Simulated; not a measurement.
Computed with an electronic-structure code on PBE0-D4/def2-TZVP structures; ΔE is electronic, products minus reactants. CCSD(T)/CBS adds triple-zeta CCSD(T) − MP2 to the extrapolated MP2 energy (def2 sets, frozen cores). This one scheme is used for every species. Functionals use def2-TZVPP. Elements past krypton have def2 core potentials. For In outer-core shells are correlated without core-valence functions, which leaves a few kJ/mol of doubt a bond. Each species was taken in one conformer, which may not be the lowest.

Consider the ligand exchange at the In–C bond: `[CH3][In]([CH3])[NH2]` + NH₃ → `[CH3][In]([NH2])[NH2]` + CH₄.

| level | ΔE (kcal/mol) |
| --- | --- |
| B2PLYP | -8.2 |
| PBE-QIDH | -7.3 |
| CAM-B3LYP | -8.3 |
| SCS-MP2/def2-QZVPP | -8.4 |

**Question.** What does CCSD(T)/CBS give? (Best estimate.)

**Answer.** Computed: -8.0 kcal/mol. The listed levels differ from it by -0.2, 0.7, -0.3, -0.4 kcal/mol.

Largest T1 diagnostic among the species: 0.013.

In def2-TZVPP, CCSD(T) changes the Hartree–Fock value by +1.7 kcal/mol (the triples alone add +0.0 kcal/mol) and MP2 changes it by +1.6 kcal/mol. Leaving LDA and LC-ωPBE aside and taking each functional with its dispersion term where it has one, the values, not all of them listed here, spread over 1.4 kcal/mol, from CAM-B3LYP-D4 to HSE06-D4.

CCSD(T)/CBS has its own doubt, a few kJ/mol and more with outer-core shells, so smaller differences from it don't rank the levels.

Wall-clock times of runs on species here (4 to 12 atoms): PBE0-D4/def2-TZVPP single point (4 runs), 0.25 to 4.2 s each; B3LYP-D4/def2-TZVPP single point (4 runs), 0.4 to 7 s each; PBE0-D4/def2-TZVP relaxation (4 runs), 0.85 to 64 s each; CCSD(T)/def2-TZVPP single point (4 runs), 0.55 s to 11 min each. They ran on 2 to 4 threads of AMD EPYC 7R13 or Arm Neoverse V2 (where recorded). Some hosts were shared, so the times are rough. The program was a development build.
